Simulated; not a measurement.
Molecule: sum formula NH$_{4}$Cl (charge 0, singlet). SMILES: Cl.N
Geometry from a B3LYP-D3(BJ)/def2-TZVP optimisation:
```xyz
6

N     -0.0162    -0.0076    -1.8900
H      0.9291     0.0057    -2.2561
H     -0.5062     0.8049    -2.2471
H     -0.4807    -0.8378    -2.2407
Cl     0.0101     0.0048     1.1842
H     -0.0014    -0.0006    -0.1579
```
Charge 0, spin multiplicity 1.

Quantity: atomisation energy (electronic, to ground-state atoms), in eV. Correlated levels leave the core frozen unless marked. Open shells are spin-unrestricted. No spin-orbit coupling. Non-relativistic. The coupled-cluster limit lacks core correlation, which all-electron functionals hold. Basis-set limits of correlation are two-point, X^-3; Hartree-Fock from the larger set.

| level | program | atomisation energy (eV) |
|---|---|---|
| r2SCANh/def2-TZVPD | unnamed code | 17.62 |

Predict the CCSD(T)/CBS(cc-pV(T+d)Z,cc-pV(Q+d)Z) result.

17.94 eV
